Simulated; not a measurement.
A set of 12 reactions (ligand exchange), with CCSD(T)/CBS values in kJ/mol:

| reaction | ΔE |
| --- | --- |
| `C[CH2][Cd][OH]` + NH₃ → `[NH2][Cd][OH]` + `CC` | -13.0 |
| `O[SiH2][BH][GeH3]` + `[GeH3][TeH]` → `[GeH3][Te][GeH3]` + `B[SiH2]O` | -66.3 |
| `FB(F)[Si](Cl)(Cl)Cl` + `N[SiH3]` → `FB(F)N[SiH3]` + `Cl[SiH](Cl)Cl` | -141.6 |
| `CNBCl` + NH₃ → `CNBN` + HCl | 7.6 |
| `[CH3][Al]([OH])[Br]` + H₂S → `[CH3][Al]([SH])[Br]` + H₂O | 22.1 |
| `ClB(Cl)B1CN1` + H₂S → `SB(Cl)Cl` + `B1CN1` | -67.4 |
| `N#[C][In]([Cl])[Cl]` + H–F → `N#[C][In]([F])[Cl]` + HCl | 62.5 |
| `[CH3][InH][Cl]` + NH₃ → `[NH2][InH][Cl]` + CH₄ | -33.3 |
| `CB(Cl)[C](=N)[AlH2]` + `CCO` → `CCOB(C)Cl` + `N=[CH][AlH2]` | -128.7 |
| `[F][GeH3]` + `C=C[SiH2]S` → `C=C[SiH2][S][GeH3]` + H–F | -5.2 |
| `C=[N][GeH2][CH3]` + HCl → `[CH3][GeH2][Cl]` + `C=N` | -74.7 |
| `[OH][Ge]([OH])([SiH3])[Cl]` + `OC[SiH2]O` → `OC[SiH2]O[SiH3]` + `[OH][GeH]([OH])[Cl]` | -88.4 |

Gas-phase electronic energies from the program, PBE0-D4/def2-TZVP geometries. CBS: MP2 limit from def2 TZ/QZ plus the TZ coupled-cluster correction, frozen cores. This one scheme is used for every species. Functionals use def2-TZVPP. B3LYP here is the variant with VWN-RPA as its local correlation; programs differ in this. def2 core potentials past Kr. For Br, Cd, Ge, In, Te outer-core shells are correlated without core-valence functions, which leaves a few kJ/mol of doubt a bond. Scalar relativity is left out up to krypton. Each species was taken in one conformer, which may not be the lowest. Close contacts that the SMILES don't draw, and that count in the energies: Al···Cl 2.61 Å in `CB(Cl)[C](=N)[AlH2]`.

**Question.** Give the mean, mean absolute and largest difference (level minus CCSD(T)/CBS, kJ/mol) for: PBE-D4, r2SCAN-D4, PBE0-D4, B3LYP-D4, ωB97M-V, r2SCAN, PBE0, B3LYP, CCSD/def2-TZVPP, CCSD(T)/def2-TZVPP, SCS-MP2/def2-QZVPP, HF/CBS(def2), MP2/CBS(def2), CCSD/CBS(def2). (Estimate.)

**Answer.** The program gave:
| level | mean | mean absolute | largest |
| --- | --- | --- | --- |
| PBE-D4 | 5.3 | 7.4 | 27.2 |
| r2SCAN-D4 | 1.6 | 3.8 | 11.0 |
| PBE0-D4 | 2.7 | 4.6 | 15.1 |
| B3LYP-D4 | 0.9 | 3.6 | 11.2 |
| ωB97M-V | 0.1 | 2.9 | 10.5 |
| r2SCAN | 1.6 | 4.3 | 13.9 |
| PBE0 | 2.9 | 4.8 | 15.8 |
| B3LYP | 1.5 | 6.7 | 29.0 |
| CCSD/def2-TZVPP | 0.6 | 4.1 | 10.6 |
| CCSD(T)/def2-TZVPP | 1.4 | 2.6 | 5.9 |
| SCS-MP2/def2-QZVPP | -2.0 | 4.5 | -12.2 |
| HF/CBS(def2) | -5.8 | 15.3 | 41.2 |
| MP2/CBS(def2) | -2.2 | 4.3 | -12.5 |
| CCSD/CBS(def2) | -0.7 | 2.2 | 4.7 |

The largest T1 diagnostic in the set is 0.016, for `[NH2][Cd][OH]` (customary mark 0.02).

CCSD(T)/CBS is a level of theory with its own doubt, and the functionals carry their triple-zeta basis error, so these figures describe this set and don't rank the functionals.

Wall times of runs on species here (2 to 14 atoms): PBE-D4/def2-TZVPP single point (42 runs), 0.2 to 5 s each on 2 to 4 threads, plus one NVIDIA H100 GPU for 2 of the runs; r2SCAN-D4/def2-TZVPP single point (42 runs), 0.45 to 11 s each on 2 to 4 threads, plus one NVIDIA H100 GPU for 2 of the runs; MP2/def2-QZVPP single point (29 runs), 5.5 to 39 s each on 2 to 4 threads, plus one NVIDIA H100 GPU for 2 of the runs; PBE0-D4/def2-TZVP vibrational analysis (38 runs), 0.8 s to 4.8 min each on 2 to 4 threads, plus one NVIDIA H100 GPU for one of the runs. They ran on various AMD EPYC, Arm Neoverse and Intel Xeon processors (where recorded). Some hosts and some GPUs were shared, so the times are rough. The program was a development build.
